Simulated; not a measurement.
Species: No67+. Configuration: [Ar] 3d10 4s2 4p5 (the NIST ground configuration).

Calculated with a radial shooting solver on a logarithmic mesh with Libxc functionals: scalar-relativistic Kohn-Sham, exchange-only LDA, spin-polarised, spherical densities, point nucleus; open shells are filled with parallel spins first (spin-orbit coupling, left out, can overturn this in heavy ions).

Energy parts (eV):
part                   energy
total              -886958.13
kinetic            1128610.15
electron-nucleus  -2144919.23
Hartree             139511.87
exchange            -10160.91

Orbitals (lengths in bohr, moments of r in powers of bohr; <r^-3> diverges for s and p1/2; r(90%) holds 90 % of the orbital's charge):
orbital  occ.  eigenvalue (eV)       <r^4>  r(90%)  <1/r>  <r^-3>
1s up       1        -154661.2   1.095e-07  0.0217  151.3       -
1s down     1        -154659.3   1.095e-07  0.0217  151.3       -
2s up       1        -33561.47  0.00001411  0.0763  35.69       -
2s down     1        -33560.27  0.00001411  0.0763  35.69       -
2p up       3        -27516.92  0.00001460  0.0768  27.66   75010
2p down     3        -27515.37  0.00001460  0.0768  27.66   75000
3s up       1        -11712.88   0.0004692   0.182  13.16       -
3s down     1        -11711.25   0.0004690   0.182  13.16       -
3p up       3        -10054.00   0.0005993   0.195  10.97   19740
3p down     3        -10052.18   0.0005989   0.194  10.97   19740
3d up       5        -8906.849   0.0004531   0.182  10.03    1979
3d down     5        -8905.192   0.0004527   0.182  10.04    1980
4s up       1        -5654.121    0.006575   0.350  6.357       -
4s down     1        -5648.271    0.006574   0.350  6.359       -
4p up       3        -5040.145    0.008579   0.375  5.541    7061
4p down     2        -5034.207    0.008583   0.375  5.541    7062

The highest occupied level is 4p down at -5034.2 eV. Spin moment in Bohr magnetons: 1. The density falls to 0.001 e/bohr^3 at r = 0.70 bohr. Summed over all electrons, <r^2> = 0.8678 bohr^2, which gives a Langevin (diamagnetic) susceptibility term of -0.687 x 10^-6 cm^3/mol. For comparison, the ionisation energy in NIST's Atomic Spectra Database is 4930 eV (theoretical). In exact Kohn-Sham theory the highest level is minus the ionisation energy, but local and semilocal functionals leave it too shallow, through self-interaction and a potential that decays too fast; potentials with the right tail come closer.

Run time: the calculation behind this needed 0.19 s (wall time) on one thread (processor not recorded).
